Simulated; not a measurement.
Neutral actinium, configuration [Rn] 7s2 7p(1/2: 1, 3/2: 0) (not the ground configuration).

Calculated with a radial shooting solver on a logarithmic mesh with Libxc functionals: Dirac Kohn-Sham, BLYP, spin-unpolarised, spherical densities, finite nucleus; Fermi nuclear charge, rms radius 5.6697 fm.

Energy parts (hartree):
total: -25774.6603
kinetic: 31004.8116
electron-nucleus: -66008.1677
Hartree: 9680.2049
exchange-correlation: -451.5091

Orbitals (lengths in bohr, moments of r in powers of bohr; <r^-3> diverges for s and p1/2; r(90%) holds 90 % of the orbital's charge):
orbital,occ.,eigenvalue (hartree),r(90%),<r^2>,<r^-3>,<r^4>
1s1/2,2,-3923.639,0.0265,0.0002874,-,2.337e-07
2s1/2,2,-723.6920,0.0938,0.004257,-,0.00003223
2p1/2,2,-697.6747,0.0815,0.002950,-,0.00001858
2p3/2,4,-578.2289,0.0945,0.004120,31340,0.00003334
3s1/2,2,-180.4692,0.228,0.02752,-,0.001150
3p1/2,2,-168.5209,0.220,0.02479,-,0.0009798
3p3/2,4,-141.2489,0.244,0.03097,7661,0.001502
3d3/2,4,-121.8701,0.219,0.02334,1358,0.0009599
3d5/2,6,-116.2423,0.226,0.02500,1065,0.001087
4s1/2,2,-44.86294,0.484,0.1288,-,0.02384
4p1/2,2,-39.51231,0.488,0.1290,-,0.02448
4p3/2,4,-32.52557,0.538,0.1576,1980,0.03632
4d3/2,4,-23.87570,0.551,0.1587,326.3,0.03910
4d5/2,6,-22.58032,0.566,0.1680,249.3,0.04371
4f5/2,6,-11.24419,0.587,0.1666,59.83,0.05060
4f7/2,8,-10.91796,0.595,0.1714,56.22,0.05348
5s1/2,2,-9.66341,1.01,0.5717,-,0.4604
5p1/2,2,-7.64520,1.07,0.6283,-,0.5670
5p3/2,4,-6.07595,1.18,0.7700,442.5,0.8530
5d3/2,4,-3.12568,1.38,1.016,58.22,1.580
5d5/2,6,-2.89873,1.43,1.081,43.84,1.792
6s1/2,2,-1.54509,2.27,2.858,-,11.74
6p1/2,2,-0.98296,2.59,3.644,-,19.74
6p3/2,4,-0.73250,2.94,4.658,68.42,32.58
7s1/2,2,-0.17130,6.05,19.57,-,580.8
7p1/2,1,-0.07444,7.99,33.09,-,1763
7p3/2,0,-0.05261,9.24,44.15,5.830,3173

The highest occupied level is 7p1/2 at -2.026 eV. Summed over all electrons, <r^2> = 125.6 bohr^2, which gives a Langevin (diamagnetic) susceptibility term of -99.4 x 10^-6 cm^3/mol. The electron density at the nucleus is 4.848e+06 e/bohr^3. The density falls to 0.001 e/bohr^3 at r = 5.77 bohr.

Cost: the run behind this took 0.21 s (wall time) on one thread (processor not recorded).
